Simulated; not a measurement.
# Which is lower?

The two ends of one reaction step of CH8SSi2, singlet (PBE0-D4/def2-TZVP).

A:

```
12
angstrom
Si -0.8436 -0.5921 -0.9744
Si 2.0830 0.3379 0.4178
S -0.7998 -2.4387 -1.5882
H 0.8358 -0.4957 0.5105
H -0.1431 0.5171 -1.6829
C -1.9464 0.1122 0.3428
H 2.9265 0.0058 1.5912
H 1.6785 1.7642 0.4501
H 2.7694 0.0089 -0.8510
H -2.8621 0.4770 -0.1345
H -2.2235 -0.6531 1.0683
H -1.4746 0.9564 0.8504
```

B:

```
12
angstrom
Si -0.2779 -0.0227 -0.7100
Si 1.7721 0.5740 0.2470
S -0.1631 -2.0705 -1.3558
H 0.2013 -2.5492 -0.1540
H -0.4912 0.7179 -1.9832
C -1.7092 0.2732 0.4575
H 2.0613 -0.3505 1.3796
H 1.7486 1.9652 0.7801
H 2.8670 0.4589 -0.7517
H -2.6485 -0.0348 -0.0069
H -1.5818 -0.2950 1.3817
H -1.7783 1.3334 0.7158
```

Basis: def2-TZVPP; cores frozen in the correlated methods. B3LYP uses VWN-RPA correlation.

(1) Which structure is lower at CCSD(T), and by how much? (To be estimated.)

The T1 diagnostic stays at or below 0.015.

Results:

(1) By the calculation: B, by 99.1 kJ/mol (electronic energy, against the other). By their contacts, A is a complex of CH₄SSi ([CH3][SiH][S]) + SiH₄ and B is CH₈SSi₂ ([CH3][SiH]([SiH3])[SH]).

All methods give the same order:

```json
{"method": "SPW92", "E(B) − E(A) (kJ/mol)": "-111.1"}
{"method": "PBE-D4", "E(B) − E(A) (kJ/mol)": "-101.3"}
{"method": "BLYP-D4", "E(B) − E(A) (kJ/mol)": "-82.4"}
{"method": "r2SCAN-D4", "E(B) − E(A) (kJ/mol)": "-100.4"}
{"method": "B97M-V", "E(B) − E(A) (kJ/mol)": "-96.2"}
{"method": "PBE0-D4", "E(B) − E(A) (kJ/mol)": "-109.9"}
{"method": "B3LYP-D4", "E(B) − E(A) (kJ/mol)": "-91.8"}
{"method": "r2SCAN0-D4", "E(B) − E(A) (kJ/mol)": "-106.6"}
{"method": "BHLYP-D4", "E(B) − E(A) (kJ/mol)": "-100.2"}
{"method": "CAM-B3LYP-D4", "E(B) − E(A) (kJ/mol)": "-99.3"}
{"method": "wB97X-V", "E(B) − E(A) (kJ/mol)": "-110.1"}
{"method": "wB97M-V", "E(B) − E(A) (kJ/mol)": "-96.6"}
{"method": "B2PLYP", "E(B) − E(A) (kJ/mol)": "-92.1"}
{"method": "PBE-QIDH", "E(B) − E(A) (kJ/mol)": "-109.5"}
{"method": "RPA on PBE", "E(B) − E(A) (kJ/mol)": "-95.4"}
{"method": "HF", "E(B) − E(A) (kJ/mol)": "-97.0"}
{"method": "MP2", "E(B) − E(A) (kJ/mol)": "-94.5"}
{"method": "CCSD", "E(B) − E(A) (kJ/mol)": "-101.8"}
{"method": "CCSD(T)", "E(B) − E(A) (kJ/mol)": "-99.1"}
```

Labels in which every atom is bracketed show which atoms are joined, not bond orders.

For scale, one of the runs: CCSD(T)/def2-TZVPP, 269 basis functions, launched by `dft run in.yaml --threads 4 --pin off --events-out ev --progress --plain --max-ram 9574MiB`. Hardware: 4 CPU threads of an Arm Neoverse V2, shared host. Wall time 98 s; peak host memory 6.2 GiB.
